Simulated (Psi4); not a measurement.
AlCl (SMILES [Al][Cl]), singlet, geometry from GFN2-xTB (such geometries of metal compounds can be far from the true shape), with bond 1-2 at 1.25 times its length.

The Psi4 input:
```
memory 2 GB

molecule {
0 1
Al    0.00000000    0.00000000   -1.66331872
Cl    0.00000000    0.00000000    0.88257728
}

set {
  basis pcseg-1
  reference uhf
  stability_analysis follow
  scf_type pk
}

energy('scf')
print_variables()
```

### Question
What is the computed total energy (HF/pcseg-1 (Psi4 1.11))?

### Answer
-701.4057 Eh

### Question
What dipole moment does HF/pcseg-1 give?

### Answer
5.18 D

### Question
What nuclear repulsion energy does HF/pcseg-1 give?

### Answer
45.9360 Eh

### Question
Predict the number of basis functions from HF/pcseg-1.

### Answer
36
